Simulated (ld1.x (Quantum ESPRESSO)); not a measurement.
# PBE PAW dataset for Re, scalar-relativistic all-electron reference.

The input file (ld1.x (Quantum ESPRESSO) 7.5):

```
&input
   title='Re', zed=75., rel=1, dft='PBE', iswitch=3,
   config='[Xe] 4f14 5d5 5f-2 6s2 6p0',
   nld=4, rlderiv=2.40, eminld=-8.0, emaxld=5.0, deld=0.04
 /
 &inputp
   pseudotype=3, lpaw=.true., tm=.true., lloc=-1, rcloc=1.45,
   nlcc=.true., rcore=1.20,
   which_augfun='BESSEL', rmatch_augfun=1.05,
   file_pseudopw='Re.UPF', file_wfcaegen='ae.wfc', file_wfcncgen='nc.wfc', file_beta='beta', file_chi='chi', file_wfcusgen='us.wfc'
 /
7
5S  1  0   2.00   0.00  1.35  1.75  0.0
6S  2  0   2.00   0.00  1.35  1.75  0.0
5P  2  1   6.00   0.00  1.70  2.15  0.0
6P  3  1   0.00   0.00  1.70  2.15  0.0
5D  3  2   5.00   0.00  1.10  1.55  0.0
5D  3  2   0.00   1.65  1.10  1.55  0.0
5F  4  3  -2.00  -0.15  1.65  2.20  0.0
 &test
   configts(1)='5s2 5p6 5d5 6s2 6p0'
 /
```

Command:

```bash
ld1.x < Re.in > Re.out
```

The program printed (shortened: banner, matrices, multipoles, cross overlaps and the repeated all-electron block are left out):

```
Program LD1 v.7.5

     !!!!!!!!!!!!!!!!!!! WARNING !!!!!!!!!!!!!!!!!!!!!!!
     Message from routine ld1_readin:
     US requires at least two energies per channel 5F
     !!!!!!!!!!!!!!!!!!!!!!!!!!!!!!!!!!!!!!!!!!!!!!!!!!!
     --------------------------- All-electron run ----------------------------

     Re
     scalar relativistic calculation

     atomic number is 75.00
     dft =PBE   lsd =0 sic =0 latt =0  beta=0.20 tr2=1.0E-14
     Exchange-correlation= PBE
                           (   1   4   3   4   0   0   0)
     mesh =1275 r(mesh) = 100.23444 a.u. xmin = -7.00 dx = 0.01250
     1 Ry =  13.60569312 eV, c = 137.03599908

     n l     nl                  e(Ry)          e(Ha)          e(eV)
     1 0     1S 1( 2.00)     -5267.4769     -2633.7385    -71667.6744
     2 0     2S 1( 2.00)      -913.2682      -456.6341    -12425.6473
     2 1     2P 1( 6.00)      -796.8984      -398.4492    -10842.3545
     3 0     3S 1( 2.00)      -211.4388      -105.7194     -2876.7719
     3 1     3P 1( 6.00)      -177.1313       -88.5657     -2409.9947
     4 0     4S 1( 2.00)       -44.1250       -22.0625      -600.3514
     4 1     4P 1( 6.00)       -32.8744       -16.4372      -447.2790
     3 2     3D 1(10.00)      -138.2712       -69.1356     -1881.2760
     5 0     5S 1( 2.00)        -6.2658        -3.1329       -85.2509
     5 1     5P 1( 6.00)        -3.4552        -1.7276       -47.0102
     4 2     4D 1(10.00)       -18.7666        -9.3833      -255.3319
     4 3     4F 1(14.00)        -3.1096        -1.5548       -42.3086
     5 2     5D 1( 5.00)        -0.3944        -0.1972        -5.3666
     6 0     6S 1( 2.00)        -0.4368        -0.2184        -5.9431
     6 1     6P 1( 0.00)        -0.0969        -0.0485        -1.3188

     final scf error:  7.4E-15 reached in  28 iterations

     Etot =  -33384.463864 Ry,  -16692.231932 Ha, -454218.770407 eV

     Ekin =   36900.500848 Ry,   18450.250424 Ha,  502056.890627 eV
     Encl =  -82648.425118 Ry,  -41324.212559 Ha,-1124489.109253 eV
     Eh   =   13024.213036 Ry,    6512.106518 Ha,  177203.445741 eV
     Exc  =    -660.752631 Ry,    -330.376315 Ha,   -8989.997522 eV

     normalization and overlap integrals

     s(1S/1S) =  1.000000  <r> =   0.0180  <r2> =    0.0004  r(max) =   0.0112
     s(2S/2S) =  1.000000  <r> =   0.0762  <r2> =    0.0069  r(max) =   0.0644
     s(2P/2P) =  1.000000  <r> =   0.0683  <r2> =    0.0057  r(max) =   0.0527
     s(3S/3S) =  1.000000  <r> =   0.1974  <r2> =    0.0446  r(max) =   0.1818
     s(3P/3P) =  1.000000  <r> =   0.1979  <r2> =    0.0454  r(max) =   0.1795
     s(4S/4S) =  1.000000  <r> =   0.4405  <r2> =    0.2190  r(max) =   0.4148
     s(4P/4P) =  1.000000  <r> =   0.4686  <r2> =    0.2497  r(max) =   0.4306
     s(3D/3D) =  1.000000  <r> =   0.1792  <r2> =    0.0376  r(max) =   0.1470
     s(5S/5S) =  1.000000  <r> =   1.0356  <r2> =    1.2047  r(max) =   0.9347
     s(5P/5P) =  1.000000  <r> =   1.2080  <r2> =    1.6546  r(max) =   1.0592
     s(4D/4D) =  1.000000  <r> =   0.5000  <r2> =    0.2895  r(max) =   0.4415
     s(4F/4F) =  1.000000  <r> =   0.5805  <r2> =    0.4193  r(max) =   0.4148
     s(5D/5D) =  1.000000  <r> =   1.9322  <r2> =    4.5493  r(max) =   1.4120
     s(6S/6S) =  1.000000  <r> =   3.0715  <r2> =   10.8016  r(max) =   2.5728
     s(6P/6P) =  1.000000  <r> =   4.7579  <r2> =   26.7682  r(max) =   3.6510

     ------------------------ End of All-electron run ------------------------

     --------------------- Generating PAW atomic setup --------------------

      Generating local potential from pseudized AE potential:
      Matching radius rcloc =   1.4500

      Local pseudo, rcloc= 1.466 Estimated cut-off energy=    11.73 Ry

      Computing core charge for nlcc:

       r > 1.20 : true rho core
       r < 1.20 : rho core = a sin(br)/r    a=   4.93  b=   2.27

      Integrated core pseudo-charge :   3.33
      Wfc-us  5S rcutus= 1.746  Estimated cut-off energy=    18.42 Ry
      Wfc-us  6S rcutus= 1.746  Estimated cut-off energy=    37.27 Ry
      Wfc-us  5P rcutus= 2.133  Estimated cut-off energy=    19.21 Ry
      Wfc-us  6P rcutus= 2.133  Estimated cut-off energy=    35.90 Ry
      Wfc-us  5D rcutus= 1.541  Estimated cut-off energy=    47.12 Ry
      Wfc-us  5D rcutus= 1.541  Estimated cut-off energy=    52.30 Ry
      Wfc-us  5F rcutus= 2.187  Estimated cut-off energy=    29.20 Ry

     Required augmentation: BESSEL   radius:    1.050000
     Suggested rho cutoff for augmentation: 137.80 Ry

     Estimated PAW energy = -794.785994 Ryd

     ------------------- End of pseudopotential generation -------------------

     Computing logarithmic derivative in   2.40195
     Computing logarithmic derivative in   2.40195
     Computing the partial wave expansion
     R is outside the sphere for l=    0 j= 0.00
     R is outside the sphere for l=    0 j= 0.00
     R is outside the sphere for l=    1 j= 0.00
     R is outside the sphere for l=    1 j= 0.00
     R is outside the sphere for l=    2 j= 0.00
     R is outside the sphere for l=    2 j= 0.00
     R is outside the sphere for l=    3 j= 0.00

     ---------------------- Testing the pseudopotential ----------------------

     Re
     scalar relativistic calculation

     atomic number is 75.00   valence charge is 15.00
     dft = SLA  PW   PBX  PBC   lsd =0 sic =0 latt =0  beta=0.20 tr2=1.0E-14
     mesh =1275 r(mesh) = 100.23444 xmin = -7.00 dx = 0.01250

     n l     nl             e AE (Ry)        e PS (Ry)    De AE-PS (Ry)
     1 0     5S   1( 2.00)       -6.26583       -6.26575       -0.00008
     2 1     5P   1( 6.00)       -3.45518       -3.45510       -0.00008
     3 2     5D   1( 5.00)       -0.39444       -0.39441       -0.00003
     2 0     6S   1( 2.00)       -0.43681       -0.43681       -0.00000
     3 1     6P   1( 0.00)       -0.09693       -0.09693        0.00000

     eps = 7.9E-15  iter =  7

     Etot =  -33384.463864 Ry,  -16692.231932 Ha, -454218.770407 eV
     Etotps =  -794.785984 Ry,    -397.392992 Ha,  -10813.614202 eV

     Ekin =     289.822719 Ry,     144.911359 Ha,    3943.238969 eV
     Encl =    -550.930925 Ry,    -275.465462 Ha,   -7495.797096 eV
     Ehrt =     127.075210 Ry,      63.537605 Ha,    1728.946310 eV
     Ecxc =    -660.752988 Ry,    -330.376494 Ha,   -8990.002385 eV
     (Ecc =      -3.989531 Ry,      -1.994766 Ha,     -54.280336 eV)

     ---------------------- End of pseudopotential test ----------------------
```

The ghost test of this file was not conclusive. Its overlap operator is not positive definite in a basis up to 400 Ry (lowest eigenvalue p -0.25), so the file is unfit for use: the generalised eigenproblem breaks down once the basis is large enough, and its test numbers describe a broken file.

Generation and configuration tests took about 1.9 s on one core of a shared server CPU.
